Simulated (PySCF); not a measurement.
Ra(CH3)2 relaxed at several levels

Computed with PySCF 2.14.0, def2-SVP on the ligands, density fitting, scalar-relativistic core potentials, no spin-orbit coupling, vacuum. Each row is relaxed at its own level from the same template. Distances are means of the shortest metal–ligand contacts, charges and spins Mulliken's; removal energies are rigid, with the ligand's formal charge and no counterpoise, so too large; for an anion taken off a cation in vacuum most of it is the attraction of opposite charges, and multiply charged cations can part far more cheaply with an electron moved from ligand to metal.

```csv
level,basis on the metal,point group,M–CH3 (Å),charge on M (e),dipole (D),HOMO–LUMO gap (eV),removal of one CH3 (eV),unstable modes (below −25 cm⁻¹)
PBE,CRENBL with ECP78,C1,2.751,0.97,5.83,1.71,7.60,1 (soft)
```

**Question.** What does the calculation give for B3LYP, CRENBL with ECP78?

**Answer.** point group: C1, M–CH3 (Å): 2.775, charge on M (e): 1.07, dipole (D): 6.70, HOMO–LUMO gap (eV): 2.68, removal of one CH3 (eV): 7.43, unstable modes (below −25 cm⁻¹): 1.
```xyz
9

Ra    1.5411    0.3883    0.0016
C    -0.1637   -0.0417    2.1486
H    -1.0875   -0.5812    1.8559
H     0.2893   -0.6359    2.9705
H    -0.5071    0.9026    2.6225
C    -0.1487   -0.0290   -2.1603
H    -1.1261    0.4705   -1.9946
H     0.2143    0.3265   -3.1468
H    -0.3907   -1.1040   -2.2975
```

Members with unstable modes aren't minima as they stand: saddle points kept by symmetry or, where the modes are soft, flat surfaces and noise. Moved off a saddle point of the template and relaxed again: B3LYP, PBE. One start shape was tried for each, so a minimum needn't be the lowest isomer.

Run times: 8 timed runs behind this (inputs of 9 atoms) needed 0.5 s to 2.6 min of wall time each (median 41 s), on 2 threads of Arm Neoverse V1 or Arm Neoverse V2. The hosts were shared with other jobs.
